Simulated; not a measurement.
Calculated with an electronic-structure code (gas phase, PBE0-D4/def2-TZVP geometries, no zero-point term in ΔE). CCSD(T)/CBS adds triple-zeta CCSD(T) − MP2 to the extrapolated MP2 energy (def2 sets, frozen cores). DFT in def2-TZVPP. For Ge outer-core shells are correlated without core-valence functions, which leaves a few kJ/mol of doubt a bond. Scalar relativity is left out up to krypton. One conformer a species, not always the lowest.

`OC1N[B]1[GeH3]` → `OC1BN1` + `[GeH2]`  (germylene loss)

`OC1N[B]1[GeH3]`:

Cartesian coordinates in Å:
```
O -1.225 2.065 -0.602
C -0.507 1.402 0.392
N -1.088 0.219 0.983
B 0.030 -0.063 0.277
Ge 1.250 -1.539 -0.418
H -1.209 1.544 -1.409
H -0.116 2.143 1.085
H -1.895 0.000 1.544
H 0.814 -2.936 0.058
H 1.249 -1.537 -1.957
H 2.696 -1.298 0.046
```

`OC1BN1`:

```xyz
8

O    -1.279    0.570    0.711
C    -0.010    0.500    0.134
B     0.179   -0.287   -1.190
N     0.594   -0.810   -0.017
H    -1.187    0.735    1.653
H     0.656    1.296    0.472
H     0.077   -0.485   -2.352
H     0.969   -1.519    0.589
```

`[GeH2]`:

Cartesian coordinates in Å:
```
Ge -0.164 -0.373 0.627
H 0.787 -0.646 -0.624
H -0.623 1.018 -0.003
```

Question: Is it downhill or uphill in electronic energy at CCSD(T)/CBS, and by how much? (Estimate.)

Answer: the program gave: Uphill: ΔE = +43.2 kcal/mol.

Question: What do these levels give: ωB97M-V, r2SCAN, HF/def2-TZVPP, SCS-MP2/def2-TZVPP, MP2/def2-QZVPP, MP2/CBS(def2)? (Best estimate.)

Answer: the program gave: ωB97M-V 39.8, r2SCAN 45.7, HF/def2-TZVPP 33.6, SCS-MP2/def2-TZVPP 43.7, MP2/def2-QZVPP 46.8, MP2/CBS(def2) 46.5 kcal/mol.

Largest T1 diagnostic among the species: 0.013.

The D4 term adds +2.6 kcal/mol with B3LYP and +1.5 kcal/mol with PBE0; it sums over pairs of atoms, weighted by their polarisabilities, and B3LYP, whose exchange is more repulsive, gets the larger term. In def2-TZVPP, CCSD(T) changes the Hartree–Fock value by +10.7 kcal/mol (the triples alone add +1.6 kcal/mol) and MP2 changes it by +14.0 kcal/mol.

B3LYP here is the variant with VWN-RPA as its local correlation; programs differ in this.

Wall-clock times of runs on species here (3 to 11 atoms): PBE0-D4/def2-TZVPP single point (3 runs), 0.55 to 2.8 s each on 2 to 4 threads; B97M-V/def2-TZVPP single point (2 runs), 1.7 to 6.5 s each on 2 threads; wB97M-V/def2-TZVPP single point (3 runs), 2 to 11 s each on 2 to 4 threads; PBE0-D4/def2-TZVP relaxation (3 runs), 2.7 to 42 s each on 2 to 4 threads; CCSD(T)/def2-TZVPP single point (3 runs), 1.2 s to 3.7 min each on 2 to 4 threads; PBE0-D4/def2-TZVP vibrational analysis (2 runs), 3 to 66 s each on 2 threads. The processor was Arm Neoverse V2 (where recorded). Some hosts were shared with other jobs. The program was a development build.
